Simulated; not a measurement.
# CH4AlOSi: where a starting geometry ends

The starting geometry of this gas-phase doublet was optimised with GFN2-xTB.

```xyz
8

C    -0.5563   -0.7839   -1.4880
Al   -1.8250    0.7265   -1.0419
O    -0.5086    1.7647   -0.6927
Si    0.6930    0.6001   -0.8646
H    -0.5404   -1.7304   -0.9474
H    -0.3838   -1.0263   -2.5393
H    -3.2919    1.1376   -1.0249
H     1.6261    1.1944   -1.8308
```

Task: Where would you expect an optimisation with PBE0-D3(BJ)/def2-SVP to take it?

Result: It keeps its bonds.

The energy falls by 0.16 eV over 9 steps:

```
step  E − E(last) (eV)
   1             0.156
   2             0.047
   3             0.012
   4             0.004
   5             0.002
   6             0.001
   7             0.000
   8             0.000
   9             0.000
```

Final geometry (Å):

```xyz
8

C    -0.5175   -0.7177   -1.5043
Al   -1.8058    0.7139   -1.0707
O    -0.4995    1.7299   -0.5077
Si    0.7158    0.5965   -0.8740
H    -0.5888   -1.6288   -0.8874
H    -0.3837   -1.0273   -2.5541
H    -3.3419    1.0783   -1.0923
H     1.6346    1.1379   -1.9391
```

Frequencies at the end are all real (lowest 145 cm⁻¹). Open shells are spin-unrestricted. Run with an electronic-structure code, 30 s on 2 threads of Arm Neoverse V1, with other jobs on the host.
